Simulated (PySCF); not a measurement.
**Dipole response of Ra²⁺ (radium, charge +2)**

[Rn], closed-shell 1S. Calculation: PySCF 2.14, in aug-cc-pVTZ-X2C (10s9p7d4f, 100 functions); the spin-free X2C one-electron Hamiltonian (Gaussian nucleus). Coupled (time-dependent) response in atomic units; α is the mean over directions.

```json
{"method": "B3LYP", "mean α (bohr³)": "13.48", "C₆ (like pair)": "115.5", "S(−4)": "21.88"}
```

S(−4) is the Cauchy moment in α(ω) = α(0) + S(−4) ω² + …

α(iu) at B3LYP:

```
u (hartree)  α(iu) (bohr³)
          0          13.48
     0.0500          13.43
      0.100          13.27
      0.200          12.67
      0.300          11.79
      0.500          9.724
      0.750          7.356
       1.00          5.584
       1.50          3.452
       2.00          2.343
       3.00          1.297
       5.00         0.5702
```

A single London oscillator, α(iu) = α/(1 + u²/ω²), gives C₆ = (3/4) ω α². Matching the computed C₆ needs ω = 4 × 115.5 / (3 × 13.48²) = 0.848 hartree.

For an ion, C₆ is the dispersion term alone; charge-induced terms of lower order in 1/R come first.

Spin-orbit coupling, which splits the p, d and f shells strongly at this Z, is absent.
